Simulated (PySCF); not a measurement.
**Two-component Hartree-Fock for Lr⁹⁸⁺ (lawrencium, charge +98)**

Start: [He] 2s2 2p1; 2p3/2 filled at m_j = +3/2. Calculated with PySCF 2.14 in an uncontracted even-tempered set (16 s from 110 bohr⁻², ratio 2.4; 14 p from 140 bohr⁻², ratio 2.4; 5 d from 460 bohr⁻², ratio 2.6; 4 f from 680 bohr⁻², ratio 2.6): generalised Hartree-Fock with the X2C-1e Hamiltonian and a Gaussian nucleus; one run each with spin-orbit coupling (SO) screened by Boettger's factors, then bare. This is a chosen level, not necessarily the ground level.

```tsv
spinor shell	electrons	ε, screened SO (eV)	ε, bare SO (eV)	weight of nominal j (bare SO)	rms radius, bare SO (bohr)
1s1/2	2	-168453.7	-168454.5	1.000	0.0126
2s1/2	2	-42769.7	-42770.0	1.000	0.0501
2p3/2	1	-35061.4	-35031.0	1.000	0.0513
```

```tsv
quantity	screened SO	bare SO
E (hartree)	-17131.48413	-17130.36693
M_J	3/2	3/2
⟨J²⟩	3.750	3.750
⟨L²⟩	2.000	2.000
⟨S²⟩	0.750	0.750
```

Each row is a mean over spinors that exchange with the open shell spreads, by up to 103.01 eV (2s1/2).

Breit and QED terms are absent; they matter most for the inner s and p1/2 levels.

Densities and radii are taken from the X2C orbitals without a picture-change correction, which distorts them close to the nucleus.
